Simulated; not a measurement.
Ionisation ladder of nitrogen, from N to N6+. Each ion is in the ground configuration listed by NIST, and IE = E(next ion) - E(this ion), with E = 0 for the bare nucleus. All-electron calculation, scalar-relativistic Kohn-Sham, exchange-only LDA, spin-polarised, spherical densities, point nucleus; open shells are filled with parallel spins first. Program: a radial shooting solver on a logarithmic mesh with Libxc functionals.

N: configuration [He] 2s2 2p3; IE, Delta-SCF (eV) 14.000; -e(HOMO) (eV) 7.513; HOMO 2p up; <r> HOMO (bohr) 1.45; IE, NIST (eV) 14.534; kind exp.; error (eV) -0.534
N+: configuration [He] 2s2 2p2; IE, Delta-SCF (eV) 28.962; -e(HOMO) (eV) 21.018; HOMO 2p up; <r> HOMO (bohr) 1.26; IE, NIST (eV) 29.601; kind semi-emp.; error (eV) -0.640
N2+: configuration [He] 2s2 2p1; IE, Delta-SCF (eV) 46.304; -e(HOMO) (eV) 37.309; HOMO 2p up; <r> HOMO (bohr) 1.13; IE, NIST (eV) 47.445; kind semi-emp.; error (eV) -1.142
N3+: configuration [He] 2s2; IE, Delta-SCF (eV) 74.102; -e(HOMO) (eV) 66.193; HOMO 2s; <r> HOMO (bohr) 1.11; IE, NIST (eV) 77.474; kind exp.; error (eV) -3.371
N4+: configuration [He] 2s1; IE, Delta-SCF (eV) 96.797; -e(HOMO) (eV) 88.105; HOMO 2s up; <r> HOMO (bohr) 1.05; IE, NIST (eV) 97.890; kind exp.; error (eV) -1.093
N5+: configuration [He]; IE, Delta-SCF (eV) 543.51; -e(HOMO) (eV) 505.02; HOMO 1s; <r> HOMO (bohr) 0.229; IE, NIST (eV) 552.07; kind theory; error (eV) -8.6
N6+: configuration 1s1; IE, Delta-SCF (eV) 658.68; -e(HOMO) (eV) 616.48; HOMO 1s up; <r> HOMO (bohr) 0.216; IE, NIST (eV) 667.05; kind theory; error (eV) -8.4

Reference values: NIST Atomic Spectra Database (exp. = measured, semi-emp. = semi-empirical, theory = theoretical value adopted there). The ionisation energy per charge of the ion left behind rises most, in proportion, at N5+ ([He]), from 19.359 to 90.585 eV. Against the entries that are not theoretical the mean signed error is -2.7 % and the largest -4.4 %. Open shells are spherical and high-spin; term and fine-structure splittings are not resolved.

Time and hardware: 7 timed runs behind this took 0.02 to 0.07 s of wall time each (median 0.06 s), on one thread (processor not recorded).
